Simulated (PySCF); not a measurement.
Atom-mapped SMILES (the numbers label the heavy atoms): `[NH3+:1][AlH2-:2][CH:3]1[CH2:4][CH2:5][CH2:6]1` (H(Xn): hydrogen on atom n). Ha(C4), Ha(C5), Ha(C6) are cis to Al2 on the ring; Hb(C4), Hb(C5), Hb(C6) are trans to Al2 on the ring.

Geometry: PBE0-D3(BJ)/def2-SVP; GIAO absolute shieldings from PySCF, gas phase, non-relativistic, averaged over equivalent atoms.

At PBE0/pcSseg-1 (169 basis functions, 32 s wall time on 1 thread of an Arm Neoverse N1, shared host):
| atoms | σ (ppm) |
| --- | --- |
| N1 | 233.4 |
| Al2 | 400.6 |
| C4/C6 | 154.6 |
| C5 | 158.2 |
| C3 | 166.1 |
| H(Al2) | 26.98 |
| Hb(C4)/Hb(C6) | 28.97 |
| Ha(C4)/Ha(C6) | 29.33 |
| Ha(C5) | 29.45 |
| Hb(C5) | 29.55 |
| H(N1) | 29.58 |
| H(C3) | 30.96 |

**Question.** Estimate the result of repeating the calculation with KT3/pcSseg-1.

**Answer.** 
```tsv
atoms	σ at KT3/pcSseg-1	change
N1	229.3	-4.1
Al2	413.3	+12.7
C4/C6	149.2	-5.4
C5	152.9	-5.3
C3	159.4	-6.7
H(Al2)	27.15	+0.17
Hb(C4)/Hb(C6)	28.87	-0.10
Ha(C4)/Ha(C6)	29.23	-0.10
Ha(C5)	29.43	-0.02
Hb(C5)	29.49	-0.06
H(N1)	29.68	+0.10
H(C3)	30.82	-0.14
```

The largest change is at Al2 (aluminium bonded to C, N, 2 H). Cost: 169 basis functions, 43 s wall time on 1 thread of an Arm Neoverse N1, shared host. The order of the carbon signals is the same at both levels.
